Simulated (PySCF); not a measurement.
Two-component Hartree-Fock for Po⁻ (polonium, charge -1)

Start: [Xe] 4f14 5d10 6s2 6p5; 6p1/2 filled at m_j = -1/2, +1/2; 6p3/2 filled at m_j = -1/2, +1/2, +3/2. Calculated with PySCF 2.14 in x2c-TZVPPall-2c with one added diffuse shell each of s, p, d, f type (12s12p10d4f, 126 functions): generalised Hartree-Fock with the X2C-1e Hamiltonian and a Gaussian nucleus; spin-orbit coupling (SO) screened by Boettger's factors.

| spinor shell | electrons | ε, screened SO (eV) | weight of nominal j (screened SO) | rms radius, screened SO (bohr) |
| --- | --- | --- | --- | --- |
| 1s1/2 | 2 | -93592.6 | 1.000 | 0.0175 |
| 2s1/2 | 2 | -17043.4 | 1.000 | 0.0706 |
| 2p1/2 | 2 | -16357.4 | 1.000 | 0.0596 |
| 2p3/2 | 4 | -13896.6 | 1.000 | 0.0681 |
| 3s1/2 | 2 | -4205.2 | 1.000 | 0.180 |
| 3p1/2 | 2 | -3896.0 | 1.000 | 0.172 |
| 3p3/2 | 4 | -3335.7 | 1.000 | 0.189 |
| 3d3/2 | 4 | -2836.2 | 1.000 | 0.165 |
| 4s1/2 | 2 | -1012.9 | 1.000 | 0.393 |
| 4p1/2 | 2 | -876.74 | 1.000 | 0.396 |
| 4p3/2 | 4 | -735.78 | 1.000 | 0.431 |
| 4d3/2 | 4 | -514.47 | 1.000 | 0.437 |
| 4d5/2 | 6 | -487.44 | 1.000 | 0.448 |
| 4f5/2 | 6 | -196.88 | 1.000 | 0.465 |
| 4f7/2 | 8 | -190.92 | 1.000 | 0.467 |
| 5s1/2 | 2 | -189.65 | 1.000 | 0.866 |
| 5p1/2 | 2 | -139.44 | 1.000 | 0.924 |
| 5p3/2 | 4 | -111.50 | 1.000 | 1.01 |
| 5d3/2 | 4 | -37.788 | 1.000 | 1.24 |
| 5d5/2 | 6 | -33.897 | 1.000 | 1.28 |
| 6s1/2 | 2 | -15.430 | 1.000 | 2.32 |
| 6p1/2 | 2 | -4.310 | 0.984 | 2.93 |
| 6p3/2 | 3 | -1.551 | 0.989 | 3.68 |

(1) Where does 3d5/2 lie, and what is the 3d spin-orbit splitting (screened SO)?

| quantity | screened SO |
| --- | --- |
| E (hartree) | -22219.74184 |
| M_J | 3/2 |
| ⟨J²⟩ | 3.775 |
| ⟨L²⟩ | 2.338 |
| ⟨S²⟩ | 1.089 |

Each row is a mean over spinors that exchange with the open shell spreads, by up to 1.658 eV (6s1/2).

Breit and QED terms are absent; they matter most for the inner s and p1/2 levels.

Densities and radii are taken from the X2C orbitals without a picture-change correction, which distorts them close to the nucleus.

Results:

(1) At -2718.3 eV, 117.94 eV above 3d3/2.

Cost: the PySCF run behind this took 3.7 s of wall time on 4 threads of Arm Neoverse V2. The host was shared, so the time is rough. Work shared with other runs, such as the integrals, isn't counted.
